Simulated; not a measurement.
Input (BHLYP/def2-TZVPD):

Input:
```yaml
crystal:
  periodic: [false, false, false]
  atoms:
    - {symbol: B, position_ang: [-1.25234979, -0.14763825, -0.37817777]}
    - {symbol: H, position_ang: [-1.98649362, -0.58966305, 0.49743172]}
    - {symbol: H, position_ang: [-1.47951437, 1.04092505, -0.60263653]}
    - {symbol: H, position_ang: [-1.38937100, -0.83116167, -1.38568259]}
    - {symbol: O, position_ang: [1.18648074, 0.40034332, 0.32488316]}
    - {symbol: C, position_ang: [0.27088034, -0.34744261, 0.13045182]}
basis:
  gaussian:
    orbitals: def2-TZVPD
hamiltonian:
  xc: {name: BHLYP}
total_charge: -1
magnetization: {spin_polarized: true, initial_magnetization: 1}
output: {forces: true}
```

Output:

```
Functional definition: BHLYP
integrals: 0.04 GiB planned
796 factors; their error is unknown
mean field: 0.54 GiB planned
mean field evaluation 1: about -3806.0945 eV, gradient 1.7e1 eV
mean field evaluation 2: about -3806.8046 eV, gradient 1.7e1 eV
mean field evaluation 4: about -3808.0909 eV, gradient 2.2e0 eV
mean field evaluation 8: about -3808.1177 eV, gradient 7.8e-2 eV
mean field evaluation 16: about -3808.1421 eV, gradient 3.1e-4 eV
mean field -3808.14212445 eV, -139.9466418221 hartree, gradient 5.3e-5 eV, S^2 0.755525; 1 other end points of the search recorded, 0 dependent functions left out
the calculation of the forces begins
reference -3808.14229994 eV, -139.9466482713 hartree; 12, 11 occupied and 129, 130 virtual orbitals, 796 factors
Total energy: -3808.14229994 eV, -139.9466482713 hartree
Atom 0 at    -1.252350    -0.147638    -0.378178 Å, force    -0.168067    -0.043864    -0.047667 eV/Å
Atom 1 at    -1.986494    -0.589663     0.497432 Å, force     0.083109     0.052707    -0.078266 eV/Å
Atom 2 at    -1.479514     1.040925    -0.602637 Å, force     0.055362    -0.136131     0.035013 eV/Å
Atom 3 at    -1.389371    -0.831162    -1.385683 Å, force     0.027547     0.075178     0.096954 eV/Å
Atom 4 at     1.186481     0.400343     0.324883 Å, force    -0.962016    -0.841922    -0.197077 eV/Å
Atom 5 at     0.270880    -0.347443     0.130452 Å, force     0.964065     0.894032     0.191044 eV/Å
Dipole moment:     0.456352     0.046277     0.138771 e Å
```
